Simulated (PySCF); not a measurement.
Order these species by their calculated properties.

Species are written as SMILES; each is one conformer at its optimised geometry, gas phase, non-relativistic unless stated; the electronic structure was computed with PySCF and density fitting.

The conformers computed, where there is a choice (atom-mapped SMILES and torsion angles):
- `[H]/[C:1]=[CH:2]\[C:3]([CH:4]=[CH2:5])=[CH:6]/[O:7][CH2:8][F:9]`: C1–C2–C3–C4 26°, C2–C3–C4–C5 17°, C3–C6–O7–C8 -170°, C6–O7–C8–F9 71°
- `[CH3:1][C:2]([F:3])[O:4][CH2:5][CH:6]([F:7])[F:8]`: C1–C2–O4–C5 -175°, C2–O4–C5–C6 76°, O4–C5–C6–F7 -89°
- `[CH2:1][C:2](=[CH2:3])[CH2:4][CH3:5]`: C1–C2–C4–C5 89°
- `[CH2:1]=[CH:2][C:3](=[C:4][O:5][CH2:6][F:7])[CH:8]=[CH2:9]`: C1–C2–C3–C4 171°, C3–C4–O5–C6 -154°, C4–O5–C6–F7 -82°, C2–C3–C8–C9 157°
- `[CH2:1]=[CH:2][C:3]([CH:4]=[CH2:5])=[CH:6][O:7][CH:8][F:9]`: C1–C2–C3–C4 27°, C2–C3–C4–C5 23°, C3–C6–O7–C8 -171°, C6–O7–C8–F9 -18°

Task: Rank by smallest rotational constant, lowest first (GFN2-xTB).
A. `[H]/[C]=C\C(C=C)=C/OCF` [radical]
B. `C[C](F)OCC(F)F` [radical]
C. `[CH2]C(=C)CC` [radical]
D. `[CH2][C@@H]1[C@H](F)C12CC2` [radical]

Result: A (0.689 GHz), B (1.000 GHz), D (1.900 GHz), C (3.079 GHz).

Task: By how much do the two ends of that ranking differ?

Result: By 2.390 GHz, between `[CH2]C(=C)CC` [doublet state] and `[H]/[C]=C\C(C=C)=C/OCF` [doublet state].

Task: Rank by isotropic g value, highest first (unrestricted B3LYP/pcH-1, mean-field spin–orbit at GFN2-xTB geometries).
A. `C=CC(=[C]OCF)C=C` [radical]
B. `[CH2]C(=C)CC` [radical]
C. `[C](=C/C(C=C)=C\OCF)/[H]` [radical]
D. `C=CC(C=C)=CO[CH]F` [radical]
E. `[CH2][C@@H]1[C@H](F)C12CC2` [radical]

Result: D (2.00334), E (2.00281), B (2.00263), A (2.00251), C (2.00226).

Run times: 6 timed runs behind this (inputs of 14 to 17 atoms) needed 31 s to 1.8 min of wall time each (median 69 s), on one thread of Arm Neoverse V1 or Arm Neoverse V2. The hosts were shared with other jobs, which can slow a run.
